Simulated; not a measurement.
Neutral meitnerium inside a hard spherical wall (all orbitals vanish at R), configuration held at [Rn] 5f14 6d7 7s2 and not refilled when levels cross. Calculated with a radial shooting solver on a logarithmic mesh with Libxc functionals: scalar-relativistic Kohn-Sham, PBE, spin-polarised, spherical densities, point nucleus; open shells are filled with parallel spins first (spin-orbit coupling, left out, can overturn this in heavy ions). Eigenvalues in eV for spin up, with the zero of energy where the potential of the charges vanishes at infinity; a dash marks a level that is unbound or too diffuse for the functional's potential to be trusted. A positive occupied level is held by the wall or, in an anion where self-interaction has pushed it up, behind a barrier. The pressure on the wall is -dE/dV.

R (bohr)  E (hartree)  kinetic (hartree)    e(6p)    e(5f)   e(7s)   e(6d)  e(7p, empty)  e(7d, empty)  pressure (GPa)
free      -43702.3191          57368.285  -51.051  -49.925  -8.714  -6.528             -             -               0
20        -43702.3191          57368.285  -51.051  -49.925  -8.714  -6.528        -1.183             -        < 0.0001
12        -43702.3191          57368.285  -51.050  -49.925  -8.713  -6.527        -1.152         2.074        0.000120
10        -43702.3190          57368.286  -51.042  -49.917  -8.707  -6.520        -1.067         2.929         0.00289
6         -43702.2932          57368.502  -50.234  -49.080  -8.037  -5.806         0.985        10.244            2.42
5         -43702.2079          57369.066  -48.710  -47.461  -6.617  -4.444         3.961        17.223            15.4
1.5       -43613.8374          57707.328   126.63   107.30  394.09  225.07        518.48        637.42          284000

Time and hardware: 7 timed runs behind this needed 0.36 to 0.44 s of wall time each (median 0.42 s), on one thread (processor not recorded).
